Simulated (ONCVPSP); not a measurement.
# What one change does to a pseudopotential (Ra, ONCV)

Ra, optimised norm-conserving Vanderbilt (ONCV), made with ONCVPSP 4.0.1 (LDA (Perdew-Zunger), scalar-relativistic). Core [Xe] 4f14 5d10, reference 6s2 6p6 7s2. Waves: 6s+7s: rc 2.95 bohr, ncon 5, nbas 9, qcut 4.5 1/bohr, 2 projectors; 6p: rc 2.10 bohr, ncon 3, nbas 7, qcut 4.5 1/bohr, 2 projectors, debl 3.1 Ha; d scattering state at 0.13 Ha: rc 3.05 bohr, ncon 4, nbas 8, qcut 3.7 1/bohr, 2 projectors, debl 1.1 Ha. Local part: polynomial inside 1.65 bohr (lpopt 5, dvloc0 0 Ha). Core correction: Teter function, fcfact 5.75, rcfact 1.55.

In the d channel the program set the typed energies aside and used 0.050, 1.150 Ha.

Change: local potential polynomial inside 2.05 bohr (lpopt 5, dvloc0 0 Ha).

Cutoffs: the cutoffs (Ha) at which the residual kinetic energy of the hardest occupied pseudo-wave falls to 1 and 0.1 mHa per electron; they do not see the model core or the augmentation charge, which bear on the density cutoff. Errors are all-electron minus pseudo energies relative to the spin-unpolarised reference configuration.

Predict the effect on cutoff, ghosts and configuration errors.

The potential gets neither clearly harder nor softer (8.6 Ha and 17 Ha → 8.6 Ha and 17 Ha); the bound ghost in s disappears; the errors of the 4 common tests hardly move; the range in which the s phases agree narrows (upper end 3.1 → 2.0). In the separable form a ghost depends on how the local part lies against the semilocal potential of the channel, so the choice of the local part can create or remove one.

```csv
quantity,base,changed
"cutoff, loose",8.6 Ha,8.6 Ha
"cutoff, tight",17 Ha,17 Ha
bound ghosts,s,none
GHOST(+) flags under 300 eV,p at 109.8 eV,"s at 62.0 eV, p at 161.1 eV"
"error for 6s2 6p6 7s1, meV [ΔE 5.65 eV]",-1.8,-1.7
"error for 6s2 6p6 7s0, meV [ΔE 16.00 eV]",-9.9,-10
"error for 6s2 6p6 7s1.5, meV [ΔE 2.26 eV]",-0.5,-0.5
"error for 6s2 6p6 6d0.5 7s1.5, meV [ΔE 1.00 eV]",-2.6,-2.6
s: phases at 2.99 bohr within 0.05 rad from the reference energy up to (Ha; the scan ends near 5),3.1,2.0
p: phases at 2.14 bohr within 0.05 rad from the reference energy up to (Ha; the scan ends near 5),3.3,3.5
d: phases at 3.10 bohr within 0.05 rad from the reference energy up to (Ha; the scan ends near 5),n/a,n/a
"rms error of d²Exc/dni dnj with the model core, mHa",1.97,1.96
```

 A true bound ghost makes a file unfit for plane-wave use even where its test errors are small: the radial tests pick states by their node count and pass the ghost by.

Of two timed runs behind this, the shorter took 4.4 s of wall time and the longer 4.5 s, on one thread (processor not recorded).
